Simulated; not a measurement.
Computed with an electronic-structure code on PBE0-D4/def2-TZVP structures; ΔE is electronic, products minus reactants. CCSD(T)/CBS adds triple-zeta CCSD(T) − MP2 to the extrapolated MP2 energy (def2 sets, frozen cores). Functionals use def2-TZVPP. Each species was taken in one conformer, which may not be the lowest.

`CN(C)B[SiH3]` + `O[Si](Cl)(Cl)Cl` → `[SiH3]O[Si](Cl)(Cl)Cl` + `BN(C)C`  (cleavage of the Si–B bond)

CCSD(T)/CBS gives -29.4 kcal/mol.

Another level gave -25.5 kcal/mol. Which?
A. PBE/def2-TZVPP
B. CCSD(T)/def2-TZVPP
C. PBE0-D4/def2-TZVPP
D. CCSD/def2-TZVPP

C. PBE0-D4 -25.5, CCSD(T)/def2-TZVPP -29.1, CCSD/def2-TZVPP -30.2, PBE -22.9 kcal/mol.

Largest T1 diagnostic among the species: 0.013.

In def2-TZVPP, CCSD(T) changes the Hartree–Fock value by +7.9 kcal/mol (the triples alone add +1.1 kcal/mol) and MP2 changes it by +6.1 kcal/mol. From PBE to PBE0 (25 % exact exchange), in def2-TZVPP and without D4, ΔE moves by −2.4 kcal/mol.

CCSD(T)/CBS has its own doubt, a few kJ/mol and more with outer-core shells, so smaller differences from it don't rank the levels.

Wall times of runs on species here: PBE0-D4/def2-TZVP vibrational analysis (2 runs), 2.7 to 5 min each. They ran on 2 threads (processor not recorded). Development build of the program.
